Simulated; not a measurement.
Values are calculated unless marked as measured or tabulated.
Hf5+, configuration [Kr] 4d10 4f14 5s1 5p6 (not the ground configuration). Level of theory: Dirac Kohn-Sham, LDA (Slater exchange, VWN5 correlation), spin-unpolarised, spherical densities, point nucleus (a radial shooting solver on a logarithmic mesh with Libxc functionals).

X-ray form factor f0, the Fourier transform of the density (f0(0) = 67):

| sin(theta)/lambda (1/angstrom) | f0 (electrons) |
|---|---|
| 0.05 | 66.519 |
| 0.1 | 65.128 |
| 0.15 | 62.973 |
| 0.2 | 60.257 |
| 0.25 | 57.202 |
| 0.3 | 54.009 |
| 0.4 | 47.785 |
| 0.5 | 42.255 |
| 0.6 | 37.524 |
| 0.8 | 30.006 |
| 1 | 24.495 |
| 1.25 | 19.867 |
| 1.5 | 17.001 |
| 2 | 13.468 |

The run behind this took 0.19 s of wall time on one thread (processor not recorded).
